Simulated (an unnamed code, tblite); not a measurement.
Removing and adding an electron: ZnMe(OMe) (C2H6OZn). Charge 0, multiplicity 1. Geometry: PBE-D4/def2-SVP. The unnamed code, gas phase; energy differences of separate SCF runs; the oxidised species was run as a doublet alone; the reduced species was run as a doublet alone.

| atom | x (Å) | y (Å) | z (Å) |
| --- | --- | --- | --- |
| Zn1 | 0.205 | 0.587 | 0.051 |
| C2 | 1.257 | 1.850 | -0.953 |
| H3 | 2.060 | 1.336 | -1.520 |
| H4 | 1.734 | 2.585 | -0.273 |
| H5 | 0.627 | 2.406 | -1.676 |
| O6 | -0.789 | -0.454 | 1.116 |
| C7 | -1.176 | -1.773 | 0.858 |
| H8 | -0.319 | -2.487 | 0.743 |
| H9 | -1.814 | -1.892 | -0.056 |
| H10 | -1.785 | -2.158 | 1.711 |

The xTB rows come from tblite. HOMO above LUMO, or a gap near zero within one spin, warns that the state may not be the lowest or that an electron is smeared out.

```
             level  −HOMO (eV)  vertical IE (eV)  −LUMO (eV)  vertical EA (eV)  HOMO–LUMO gap (eV)  IE − EA (eV)                       remarks
          GFN2-xTB       10.33             13.53        5.93              2.22                4.40         11.31                             –
 PBE-D4/def2-TZVPD        5.67                 –        1.26             -0.47                4.41             –  HOMO above zero (-1 doublet)
 PBE0-D4/def2-TZVP        7.11              9.34        0.34                 –                6.77             –                             –
PBE0-D4/def2-TZVPD        7.14                 –        0.52             -0.57                6.62             –  HOMO above zero (-1 doublet)
```

Task: Estimate the rows for GFN1-xTB, PBE-D4/def2-TZVP, r2SCAN-D4/def2-TZVP, r2SCAN-D4/def2-TZVPD.

Result: 
| level | −HOMO (eV) | vertical IE (eV) | −LUMO (eV) | vertical EA (eV) | HOMO–LUMO gap (eV) | IE − EA (eV) | remarks |
| --- | --- | --- | --- | --- | --- | --- | --- |
| GFN1-xTB | 10.80 | 14.01 | 6.04 | 2.89 | 4.76 | 11.12 | – |
| PBE-D4/def2-TZVP | 5.62 | 9.19 | 1.13 | – | 4.50 | – | gap within one spin near zero (+1 doublet) |
| r2SCAN-D4/def2-TZVP | 5.90 | 9.23 | 0.77 | – | 5.13 | – | – |
| r2SCAN-D4/def2-TZVPD | 5.93 | – | 0.86 | -0.57 | 5.07 | – | HOMO above zero (-1 doublet) |

   A HOMO above zero means that the electron is unbound at that level or that self-interaction error raises the level; the energy of removing that electron tells which. Raw xTB energy differences between charge states are shifted by several eV; the methods need an empirical correction for them. A negative affinity means that the extra electron isn't bound; its size then hangs on the basis.

Wall times with 10 atoms in the input: PBE-D4/def2-TZVP single point in the unnamed code (2 runs), 1.8 to 4.1 s each on 4 threads; PBE0-D4/def2-TZVP single point in the unnamed code (2 runs), 2.4 to 11 s each on 4 threads; r2SCAN-D4/def2-TZVP single point in the unnamed code (2 runs), 3.7 to 14 s each on 4 threads; PBE-D4/def2-TZVPD single point in the unnamed code (2 runs), 2.2 to 22 s each on 4 threads; PBE0-D4/def2-TZVPD single point in the unnamed code (2 runs), 3.3 to 26 s each on 4 threads; r2SCAN-D4/def2-TZVPD single point in the unnamed code (2 runs), 3.8 to 34 s each on 4 threads. They ran on Intel Xeon at 2.7 GHz. The times give a sense of scale, and aren't a controlled comparison. The hosts were shared, and the unnamed code was a development build.
